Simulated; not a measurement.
Reactions of CH5NOSi, SMILES `N=C(O)[SiH3]`.

Gas-phase electronic energies from the program, PBE0-D4/def2-TZVP geometries. CBS: MP2 limit from def2 TZ/QZ plus the TZ coupled-cluster correction, frozen cores. This one scheme is used for every species. DFT in def2-TZVPP. def2 core potentials past Kr. For Br, Ga, Ge, In outer-core shells are correlated without core-valence functions, which leaves a few kJ/mol of doubt a bond. Scalar relativity is left out up to krypton. Each species was taken in one conformer, which may not be the lowest.

```
                                                                        reaction  HF/CBS(def2) (kJ/mol)  B2PLYP (kJ/mol)  MP2/CBS(def2) (kJ/mol)
                                   `N=C(O)[SiH3]` + `BS` → `BSC(=N)[SiH3]` + H₂O                     42               24                       3
                                             `N=C(O)[SiH3]` + H₂ → `N=CO` + SiH₄                    -61              -39                     -27
                               `N=C(O)[SiH3]` + `CC#CS` → `CC#CS[SiH3]` + `N=CO`                    -75              -71                     -78
              `N=C(O)[SiH3]` + `[CH3][AlH][OH]` → `[CH3][AlH][O][SiH3]` + `N=CO`                   -151             -124                    -121
                                 `N=C(O)[SiH3]` + `BOCO` → `OCOB[SiH3]` + `N=CO`                     19               15                      18
                                         `N=C(O)[SiH3]` + H₂S → `N=C(O)S` + SiH₄                     23               20                      22
      `N=C(O)[SiH3]` + `[OH][Ga]([OH])[Br]` → `[OH][Ga]([Br])[O][SiH3]` + `N=CO`                   -138             -113                    -113
`N=C(O)[SiH3]` + `[OH][GeH]([F])[SiH3]` → `N=C(O)[SiH2][SiH3]` + `[OH][GeH2][F]`                     12               12                      11
      `N=C(O)[SiH3]` + `[OH][In]([SH])[Br]` → `[SiH3][O][In]([SH])[Br]` + `N=CO`                   -140             -114                    -117
                         `N=C(O)[SiH3]` + `CO[SiH3]` → `CO[SiH2][SiH3]` + `N=CO`                     -6               -7                      -3
```

Task: Give the CCSD(T)/CBS values in the same order. (Estimate.)

Result: Computed: 9, -32, -72, -119, 12, 25, -111, 10, -114, -8 kJ/mol.

Largest T1 diagnostic: 0.015, for `BSC(=N)[SiH3]`.

Wall times of runs on species here (2 to 12 atoms): PBE0-D4/def2-TZVPP single point (24 runs), 0.05 to 8.5 s each on 2 to 4 threads; PBE0-D4/def2-TZVP relaxation (24 runs), 0.15 to 90 s each on 2 to 4 threads, plus one NVIDIA H100 GPU for 3 of the runs; CCSD(T)/def2-TZVPP single point (24 runs), 0.1 s to 3.3 min each on 2 to 4 threads, plus one NVIDIA H100 GPU for 4 of the runs; PBE0-D4/def2-TZVP vibrational analysis (19 runs), 0.15 s to 3.6 min each on 2 to 4 threads, plus one NVIDIA H100 GPU for one of the runs. They ran on various AMD EPYC, Arm Neoverse and Intel Xeon processors (where recorded). Some hosts and some GPUs were shared, and the program was a development build.
